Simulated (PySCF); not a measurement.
Vertical excitation energies

Compound: C3H5Cl3OSi.
SMILES: `Cl/C=C/O[Si@H](Cl)CCl`

Method: TDDFT PBE0/def2-SVPD, vertical, gas phase, core orbitals frozen in the response (PySCF 2.14.0, density-fitted response routines). The structure is a single GFN2-xTB conformer in the gas phase; no vibrational or solvent corrections. Torsions of this conformer, `[Cl:1]/[CH:2]=[CH:3]/[O:4][Si@H:5]([Cl:6])[CH2:7][Cl:8]`: C2–C3–O4–Si5 -3°, C3–O4–Si5–Cl6 56°, O4–Si5–C7–Cl8 -58°.

```csv
state,E (eV),λ (nm),f,|μ| (D),"main configurations (H = HOMO, L = LUMO)"
S1,5.91,209.9,0.050,1.50,"H→L (75%), H→L+1 (23%)"
S2,6.00,206.5,0.0087,0.62,H→L+2 (83%)
S3,6.19,200.3,0.178,2.75,"H→L+1 (70%), H→L (19%)"
S4,6.68,185.6,0.037,1.21,"H-1→L (40%), H→L+3 (27%), H-1→L+1 (23%)"
S5,6.72,184.6,0.019,0.86,"H→L+3 (57%), H-1→L (20%), H-1→L+1 (10%)"
S6,6.87,180.6,0.0029,0.33,"H→L+4 (39%), H→L+6 (27%), H→L+5 (21%)"
S7,7.05,175.9,0.0041,0.39,"H-2→L (48%), H-2→L+1 (42%)"
S8,7.12,174.1,0.0013,0.22,"H-1→L+1 (43%), H-1→L (26%)"
```

Triplets, Tamm–Dancoff:

```csv
state,E (eV),λ (nm),"main configurations (H = HOMO, L = LUMO)"
T1,3.98,311.8,"H→L (56%), H→L+1 (32%)"
T2,5.57,222.5,"H→L+2 (72%), H→L+5 (9%)"
T3,5.86,211.7,"H→L+1 (44%), H→L (28%), H-1→L+1 (12%)"
```

The lowest singlet lies at 5.91 eV (210 nm, ultraviolet) and is of moderate strength; its leading configuration is HOMO→LUMO (75%). The most intense listed level is S3 at 6.19 eV (200 nm, f = 0.178), 0.29 eV above S1. Löwdin shares by element: HOMO carbon 50% or more, chlorine 28% or more, oxygen 16%; LUMO carbon 32% or more, chlorine 25% or more (atoms not listed hold the other 42%). The oscillator strengths of these states sum to 0.301; summed over the whole spectrum of an exact calculation they would give the number of electrons, 96 (Thomas–Reiche–Kuhn). Orbital energies (eV): HOMO-3 -9.14, HOMO-2 -8.92, HOMO-1 -8.49, HOMO -7.14, LUMO -0.42, LUMO+1 -0.21, LUMO+2 0.24. Of the 8 states listed, 4 reach f = 0.01 and none stays under 0.0005. The window holds the lowest 8 singlets.

The TDDFT PBE0/def2-SVPD run behind this (13 atoms in its input) took 87 s of wall time on one thread of Arm Neoverse V2, with a peak memory of 0.9 GiB. The host was shared, so the time is rough.
